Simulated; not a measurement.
The gradient vanishes at this geometry of [WHF4]+ (point group C2v).

```xyz
6

W      0.0000     0.0000    -0.1370
H      0.0000     0.0000     1.5547
F      1.7856     0.0000     0.2088
F      0.0000     1.6207    -0.9177
F     -1.7856     0.0000     0.2088
F      0.0000    -1.6207    -0.9177
```
Charge +1, spin multiplicity 1.

### Question
A frequency calculation with PBE/def2-TZVP with def2 ECPs, restricted as run follows. What does it show?

### Answer
Minimum. Vibrational wavenumbers (cm⁻¹): 147, 172, 213, 224, 276, 673 (the lowest ones). Spin–orbit coupling is left out, which matters for heavy atoms.
